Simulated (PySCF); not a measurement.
Computed vibrations of [Nd(CN)4]−

[Nd(CN)4]− (singlet in the valence; each metal's 4f electrons, 3 of them, lie in its core potential, out of spins and levels). PySCF 2.14.0, RKS PBE0, Nd lcecp-1-SVP with ECP49, C def2-SVP, N def2-SVP; non-relativistic Hamiltonian with scalar-relativistic core potentials where named; density fitting; no spin-orbit coupling. Central differences of gradients.

```xyz
9

Nd    0.0000    0.0000    0.0000
C     1.4311    1.4311    1.4311
N     2.1051    2.1051    2.1051
C    -1.4311   -1.4311    1.4311
N    -2.1051   -2.1051    2.1051
C     1.4311   -1.4311   -1.4311
N     2.1051   -2.1051   -2.1051
C    -1.4311    1.4311   -1.4311
N    -2.1051    2.1051   -2.1051
```

Run from Python with OMP_NUM_THREADS=4. Where DIIS fails, smearing, a level shift and second-order steps follow.
It took 110 s on 4 threads of Intel(R) Xeon(R) Processor @ 2.50GHz (Skylake/Cascade Lake) (shared host).

Task: What are the harmonic wavenumbers and infrared intensities?

Result: Modes are labelled in Td; negative numbers are unstable modes, those under 60 cm⁻¹ near the noise; a finer grid moves soft modes by up to 10 cm⁻¹.
```
cm⁻¹  km/mol  symmetry
  48     0.0         e
  48     0.0         e
  56    20.1        t2
  56    20.1        t2
  56    20.1        t2
 159     0.0        t1
 159     0.0        t1
 159     0.0        t1
 199     1.1        t2
 199     1.1        t2
 199     1.1        t2
 210     0.0         e
 210     0.0         e
 306     0.0        a1
 321   130.3        t2
 321   130.3        t2
 321   130.3        t2
2277    39.8        t2
2277    39.8        t2
2277    39.8        t2
2277     0.0        a1
```

Task: Is this a minimum?

Result: Yes, within the noise of the softest modes. Ideal gas at 298.15 K and 1 bar: S = 495.1 J/(mol K), Cp = 164.2 J/(mol K), H − H(0 K) = 37.2 kJ/mol (rigid rotor, harmonic modes, spin degeneracy alone, that of the 4f electrons in the core included; the modes under 60 cm⁻¹ make these uncertain).

An lcecp potential fixes the number of 4f electrons, so in runs with it no electron can move into or out of that shell.
